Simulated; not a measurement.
Harmonic frequencies (cm⁻¹) at PBE0-D4/def2-TZVP from the program: 66, 100, 278, 343, 455, 521, 557, 590, 834, 928, 933, 1827, 2215, 2235, 2248.

Problem. Which molecule is it?
A. `C[SiH]([S])Cl`•
B. `[SiH3]O[B]Cl`•
C. `[F][SnH][SiH3]`•
D. `CO[SiH2]`•

Solution. C.

Wall-clock times of runs on species here: PBE0-D4/def2-TZVP vibrational analysis (4 runs), 58 s to 2.2 min each. They ran on 2 to 4 threads of Intel Xeon 6975P-C or Intel Xeon Platinum 8375C (where recorded). Some shared hosts; development build.
